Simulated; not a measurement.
Question: Neutral francium, [Rn] 7s1. Calculated with a radial shooting solver on a logarithmic mesh with Libxc functionals: non-relativistic Kohn-Sham, PBE, spin-polarised, spherical densities, point nucleus. Every spin shell is full or empty, so the densities are truly spherical. Functionals are evaluated on that one density, not self-consistently. Rank these exchange functionals by their error against the exact value of the orbitals, and give that value: LDA, B88, PBE, revPBE, RPBE, OPTX, WC, EV93, APBE, TPSS, revTPSS, r2SCAN, TASK, MVS.

Answer: Exact: -394.333 hartree. From best to worst, with 100 (|E| - |E exact|)/|E exact| (equal figures are ties): B88 +0.02, MVS +0.03, APBE +0.19, r2SCAN -0.23, RPBE -0.27, revPBE -0.30, PBE -0.38, TPSS -0.49, EV93 -0.58, WC -0.64, revTPSS -0.94, TASK -1.79, OPTX +1.94, LDA -3.70.

Time and hardware: the calculation behind this needed 0.27 s of wall time on one thread (processor not recorded).
